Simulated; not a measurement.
Md10+, 91 electrons, occupied as [Rn] 5f5. Calculated with a radial shooting solver on a logarithmic mesh with Libxc functionals: Dirac Kohn-Sham, PBE, spin-unpolarised, spherical densities, finite nucleus; open shells fill j = l - 1/2 first; Fermi nuclear charge, rms radius 5.89 fm (estimated from 0.836 A^(1/3) + 0.57 fm).

Unscreened Slater integrals over Kohn-Sham orbitals (hartree). Large and small components are both included. Empty in this configuration: 5f7/2.

integral           value
F0(6p3/2,6p3/2)  0.67594
F2(6p3/2,6p3/2)  0.37371
F0(6p3/2,5f5/2)  0.78106
F2(6p3/2,5f5/2)  0.32791
G2(6p3/2,5f5/2)  0.15357
G4(6p3/2,5f5/2)  0.12591
F0(6p3/2,6p1/2)  0.71311
G2(6p3/2,6p1/2)  0.36081
F0(6p3/2,6s1/2)  0.72972
G1(6p3/2,6s1/2)  0.43230
F0(6p3/2,5f7/2)  0.77815
F2(6p3/2,5f7/2)  0.33113
G2(6p3/2,5f7/2)  0.16024
G4(6p3/2,5f7/2)  0.13041
F0(5f5/2,5f5/2)   1.0470
F2(5f5/2,5f5/2)  0.53941
F4(5f5/2,5f5/2)  0.36102
F0(5f5/2,6p1/2)  0.85463
G2(5f5/2,6p1/2)  0.23617
F0(5f5/2,6s1/2)  0.89136
G3(5f5/2,6s1/2)  0.23798
F0(5f5/2,5f7/2)   1.0385
F2(5f5/2,5f7/2)  0.53514
F4(5f5/2,5f7/2)  0.35812
G2(5f5/2,5f7/2)  0.53404
G4(5f5/2,5f7/2)  0.35750
G6(5f5/2,5f7/2)  0.26606
F0(6p1/2,6p1/2)  0.76185
F0(6p1/2,6s1/2)  0.78411
G1(6p1/2,6s1/2)  0.54649
F0(6p1/2,5f7/2)  0.85074
G4(6p1/2,5f7/2)  0.18805
F0(6s1/2,6s1/2)  0.80929
F0(6s1/2,5f7/2)  0.88689
G3(6s1/2,5f7/2)  0.24457
F0(5f7/2,5f7/2)   1.0303
F2(5f7/2,5f7/2)  0.53127
F4(5f7/2,5f7/2)  0.35559
F6(5f7/2,5f7/2)  0.26462

Timing: the run behind this took 0.17 s of wall time on one thread (processor not recorded).
